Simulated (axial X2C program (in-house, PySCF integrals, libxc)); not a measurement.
# Basis sets for RaSe

Calculated with an axial X2C code built on PySCF integrals, spin-free (one-electron X2C) or two-component (2c: spin–orbit coupling with atomic mean-field Coulomb and Gaunt terms, which also bring small scalar terms), in Dyall basis sets with cores contracted in-house; open shells are unrestricted.

```
Hamiltonian  level     Dyall basis  state  Re (Å)  ωe (cm⁻¹)  De (eV)
         2c     HF  Ra v2z, Se v2z  Ω = 0   2.825      223.8      n/a
         2c   PBE0  Ra v2z, Se v2z  Ω = 0   2.784      224.2     2.93
```

In the other basis sets:

```csv
Hamiltonian,level,Dyall basis,state,Re (Å),ωe (cm⁻¹),De (eV)
2c,HF,"Ra cv3z, Se cv3z",Ω = 0,2.787,228.3,n/a
2c,PBE0,"Ra cv3z, Se cv3z",Ω = 0,2.738,229.9,3.31
```

How far does the basis move Re and ωe?

HF 2c, Ra v2z, Se v2z to Ra cv3z, Se cv3z: ΔRe -0.038 Å, Δωe 4.5 cm⁻¹; PBE0 2c, Ra v2z, Se v2z to Ra cv3z, Se cv3z: ΔRe -0.046 Å, Δωe 5.7 cm⁻¹.

Each entry is the lowest single determinant of a limited PBE0 search at one distance. De goes to single-determinant-based atoms at the same level (for ions the charge split of lowest energy) and is withheld (n/a) where an atom does not fit its ground term or J level. Main or longest-lived isotopes. The functionals have no current term, which raises determinants with orbital currents.

Time and hardware: 4 timed runs behind this (inputs of 2 atoms) took 9.1 to 12 s of wall time each, on 1 to 2 threads of Arm Neoverse V1 (where recorded). Some hosts were shared with other jobs.
